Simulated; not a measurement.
Reactions of `[OH][Mo]([OH])([OH])([F])([F])[F]`.

Program: an electronic-structure code. Geometries: PBE0-D4/def2-TZVP. ΔE: electronic, gas phase. CCSD(T)/CBS is the MP2 limit (def2-TZVPP, def2-QZVPP) plus CCSD(T) − MP2 in def2-TZVPP, frozen cores. Double bonds are as drawn, so ΔE can hold a change between cis and trans. DFT in def2-TZVPP. Elements past krypton have def2 core potentials. For Ge, I, Mo outer-core shells are correlated without core-valence functions, which leaves a few kJ/mol of doubt a bond. Scalar relativity is left out up to krypton. Each species was taken in one conformer, which may not be the lowest.

```csv
reaction,ωB97X-V (kJ/mol)
`[OH][Mo]([OH])([OH])([F])([F])[F]` + `[F][Ge]1([F])[CH2][O]1` → `[OH][Mo]([OH])([F])([F])([F])[F]` + `[OH][Ge]1([F])[CH2][O]1`,-2
`[OH][Mo]([OH])([OH])([F])([F])[F]` + `F/C=C\I` → `[OH][Mo]([OH])([F])([F])([F])[F]` + `O/C=C\I`,-46
`[OH][Mo]([OH])([OH])([F])([F])[F]` + `N[Si](N)([SiH3])Cl` → `[OH][Mo]([OH])([F])([F])([F])[Cl]` + `N[Si](N)(O)[SiH3]`,22
`[OH][Mo]([OH])([OH])([F])([F])[F]` + `C[O][Al]([Cl])[Cl]` → `[OH][Mo]([OH])([F])([F])([F])[Cl]` + `C[O][Al]([OH])[Cl]`,43
```

Problem. Give the CCSD(T)/CBS values in the same order. (An estimate is asked.)

Solution. The program gave: 7, -38, 16, 37 kJ/mol.

Largest T1 diagnostic: 0.025, for `[OH][Mo]([OH])([F])([F])([F])[Cl]`, so its coupled-cluster energy is less sure.

Wall-clock times of runs on species here: PBE0-D4/def2-TZVP vibrational analysis (7 runs), 86 s to 3.7 min each. They ran on 2 to 4 threads of Arm Neoverse V1 or Intel Xeon at 2.6 GHz (where recorded), plus one NVIDIA H100 GPU for one of the runs. Some shared hosts and GPUs; development build.
